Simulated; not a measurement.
Results of a calculation; reference values are marked as such.
Q: Sg2+, 104 electrons, occupied as [Rn] 5f14 6d3 7s1. Code: a radial shooting solver on a logarithmic mesh with Libxc functionals. Model: scalar-relativistic Kohn-Sham, PBE, spin-polarised, spherical densities, finite nucleus; open shells are filled with parallel spins first (spin-orbit coupling, left out, can overturn this in heavy ions); Fermi nuclear charge, rms radius 5.97 fm (estimated from 0.836 A^(1/3) + 0.57 fm); hard spherical wall at 2 bohr. Some entries of the table are withheld. Estimate them.

| orbital | occ. | eigenvalue (hartree) | <1/r> (bohr^-1) |
|---|---|---|---|
| 1s up | 1 | -6087.774 | 163.2 |
| 1s down | 1 | -6087.768 | 163.2 |
| 2s up | 1 | -1205.471 | 38.56 |
| 2s down | 1 | -1205.458 | 38.56 |
| 2p up | 3 | -939.3193 | 29.09 |
| 2p down | 3 | -939.3075 | 29.09 |
| 3s up | 1 | -316.7093 | 13.93 |
| 3s down | 1 | -316.7026 | 13.93 |
| 3p up | 3 | -245.0436 | 11.35 |
| 3p down | 3 | -245.0367 | 11.35 |
| 3d up | 5 | -196.2293 | 10.31 |
| 3d down | 5 | -196.2193 | 10.31 |
| 4s up | 1 | -86.36418 | 6.106 |
| 4s down | 1 | -86.35181 | 6.105 |
| 4p up | 3 | -63.12076 | 5.112 |
| 4p down | 3 | -63.10877 | 5.112 |
| 4d up | 5 | -44.52503 | 4.593 |
| 4d down | 5 | -44.51111 | 4.593 |
| 4f up | 7 | -26.46194 | 4.245 |
| 4f down | 7 | -26.44840 | 4.246 |
| 5s up | 1 | -20.01450 | 2.855 |
| 5s down | 1 | -19.98645 | 2.855 |
| 5p up | 3 | -12.46281 | 2.376 |
| 5p down | 3 | -12.43716 | 2.375 |
| 5d up | 5 | -5.95575 | 1.997 |
| 5d down | 5 | -5.92864 | 1.999 |
| 6s up | 1 | -2.44109 | 1.258 |
| 6s down | 1 | -2.36218 | 1.267 |
| 6p up | 3 | -0.40054 | 1.096 |
| 6p down | 3 | -0.28930 | 1.105 |
| 5f up | 7 | -0.04549 | 1.511 |
| 5f down | 7 | 0.00159 | 1.521 |
| 6d up | 3 | 1.81552 | 1.048 |
| 6d down | 0 | 1.94859 | 1.053 |
| 7s up | 1 | (1) | (2) |
| 7s down | 0 | (3) | (4) |
| 6f up | 0 | 4.63642 | 1.160 |
| 6f down | 0 | 4.76766 | 1.155 |
| 7p up | 0 | 6.53414 | (5) |
| 7p down | 0 | 6.64041 | (6) |
| 7d up | 0 | 9.30014 | 1.258 |
| 7d down | 0 | 9.39183 | 1.255 |

A: 
(1) 7s up eigenvalue (hartree): 4.15767
(2) 7s up <1/r> (bohr^-1): 1.182
(3) 7s down eigenvalue (hartree): 4.28131
(4) 7s down <1/r> (bohr^-1): 1.177
(5) 7p up <1/r> (bohr^-1): 1.216
(6) 7p down <1/r> (bohr^-1): 1.211

The calculation behind this took 0.42 s on one thread (processor not recorded).
